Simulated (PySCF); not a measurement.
C2H6SZn (SMILES C[CH2][Zn][SH]), singlet, at a GFN2-xTB geometry (such geometries of metal compounds can be far from the true shape); HF/6-31G, IEF-PCM(water) (PySCF).

A correct input:

The PySCF input:
```python
from pyscf import gto, scf, solvent

mol = gto.M(
    atom='''
Zn   -0.39489974   -0.24293507    0.30569578
C     0.27888530   -1.82744711   -0.79807246
C     1.34456189   -1.27055712   -1.73244052
H    -0.52225616   -2.28454765   -1.37353966
H     0.70725683   -2.59442988   -0.15706615
H     2.16584729   -0.81757575   -1.17697938
H     0.93132662   -0.52161936   -2.40779205
H     1.76100777   -2.07387796   -2.34303988
S    -0.11729360    2.00049091    0.73888168
H    -1.06017579    2.16027360    1.64851484
''',
    basis='6-31g',
    verbose=3,
)

mf = scf.RHF(mol)
mf = mf.PCM()
mf.with_solvent.method = 'IEF-PCM'
mf.with_solvent.eps = 78.3553
mf.kernel()
```

It converges to -2254.22344 Eh.

Edit:
```diff
 mf = mf.PCM()
-mf.with_solvent.method = 'IEF-PCM'
+mf.with_solvent.method = 'IEFPCM-SMD'
 mf.with_solvent.eps = 78.3553
```

What happens when this is run?

The model's name is misspelt. The run stops with an error: `RuntimeError: Unknown implicit solvent model: IEFPCM-SMD`.

Edit:
```diff
 mf.with_solvent.method = 'IEF-PCM'
-mf.with_solvent.eps = 78.3553
+mf.with_solvent.eps = 1.78
 mf.kernel()
```

Predict the outcome of the edited job.

The optical dielectric constant of water was typed for the static one. The run ends without an error, but with the wrong result: -2254.19594 Eh against -2254.22344 Eh for the correct input (17.26 kcal/mol).

Edit:
```diff
 mf.with_solvent.method = 'IEF-PCM'
-mf.with_solvent.eps = 78.3553
+mf.with_solvent.eps = 'water'
 mf.kernel()
```

What happens when this is run?

Eps was given the solvent's name. The run stops with an error: `TypeError: unsupported operand type(s) for -: 'str' and 'float'`.
